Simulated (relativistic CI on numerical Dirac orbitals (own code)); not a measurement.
# Lr⁸⁴⁺: sensitivity of the levels to the model

Base calculation: Dirac-Coulomb-Breit CI, orbitals from a KLI potential per configuration, a model potential for QED, unscaled Slater integrals.

Configurations in the expansion (outside the closed core [Ne]): 3s²3p⁶3d, 3s²3p⁵3d², 3s3p⁶3d², 3s²3p⁶4s, 3s²3p⁶4p, 3s²3p⁶4d, 3s²3p⁵3d4s, 3s²3p⁶4f, 3s²3p⁵3d4p, 3p⁶3d³, 3p⁵3d⁴, 3p⁵3d³4s. Double excitations out of closed p, d and f shells are left out; levels of such configurations are missing from the list, as are those of other unlisted configurations, and high levels can miss mixing partners. These lack a partner that the ground configuration has and come out too high: 3s²3p⁵3d4p.

The lowest level and the first level of each name with at least 55 % of one term (blank where a level has no safe partner in the second run):

| Level | Base (eV) | Shift (eV) |
| --- | --- | --- |
| 3s²3p⁶3d ²D3/2 | 0.00 | 0.00 |
| 3s²3p⁶3d ²D5/2 | 357.54 | 0.00 |
| 3s²3p⁵3d² ⁴D°1/2 | 402.35 | +0.50 |
| 3s²3p⁵3d² ⁴G°9/2 | 746.08 | +0.50 |
| 3s²3p⁵3d² ²H°11/2 | 761.62 | +0.50 |
| 3s²3p⁵3d² ²G°9/2 | 789.59 | +0.50 |
| 3s²3p⁵3d² ²F°5/2 | 828.52 | +0.50 |
| 3s²3p⁵3d² ²P°1/2 | 837.09 | +0.50 |
| 3s²3p⁵3d² ⁴G°11/2 | 1101.44 | +0.50 |
| 3s²3p⁵3d² ²H°9/2 | 2584.31 | +0.50 |
| 3s3p⁶3d² ⁴F3/2 | 2599.26 | +0.67 |
| 3s3p⁶3d² ⁴F7/2 | 2951.11 | +0.67 |
| 3s3p⁶3d² ⁴P3/2 | 2967.64 | +0.67 |
| 3s3p⁶3d² ²G9/2 | 2975.69 | +0.67 |

At this charge energies of transitions that change n are usually good to better than 1 %, and those within a shell (Δn = 0) to a few per cent.

One thing was changed in a second run, which moved the levels as shown. Which?
A. Breit term removed
B. configuration mixing switched off
C. QED terms removed
D. P86 correlation estimate

D. P86 correlation estimate. A correlation estimate moves all levels of a configuration together before mixing; mixed levels move by a weighted share.

LS names give the leading component of a level, which can be under half, so a name can repeat, a term be missing and a line seem to break the LS rules.

Run times: of two timed runs behind this, the shorter took 0.92 s of wall time and the longer 0.95 s, on one thread of Arm Neoverse N1. The hosts were shared with other jobs.
